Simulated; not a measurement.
Reactions of C4H6F4, SMILES `FCCC(F)(F)CF`.

Isolated molecules relaxed with PBE0-D4/def2-TZVP; ΔE leaves out vibrations. CBS: MP2 limit from def2 TZ/QZ plus the TZ coupled-cluster correction, frozen cores. This one scheme is used for every species. Functionals use def2-TZVPP. Each species was taken in one conformer, which may not be the lowest.

```
                                           reaction  CCSD(T)/CBS(def2) (kJ/mol)
    `FCCC(F)(F)CF` + `NCF` → `FCNCF` + `CC(F)(F)CF`                          -3
`FCCC(F)(F)CF` + `C=C=N` → `N=C=CCF` + `CC(F)(F)CF`                          -1
      `FCCC(F)(F)CF` + `NBO` → `NBOCCF` + `FCC(F)F`                           ?
      `FCCC(F)(F)CF` + `OCF` → `FCCOCF` + `FCC(F)F`                          56
```

Task: Fill in the missing values. (An estimate is asked.)

Result: the program gave: `FCCC(F)(F)CF` + `NBO` → `NBOCCF` + `FCC(F)F`: +65.2 kJ/mol.

Largest T1 diagnostic: 0.015, for `C=C=N`.

Wall times of runs on species here: PBE0-D4/def2-TZVP vibrational analysis (9 runs), 15 s to 4 min each. They ran on 2 to 4 threads of various AMD EPYC, Arm Neoverse and Intel Xeon processors (where recorded), plus one NVIDIA H100 GPU for one of the runs. Some shared hosts and GPUs; development build.
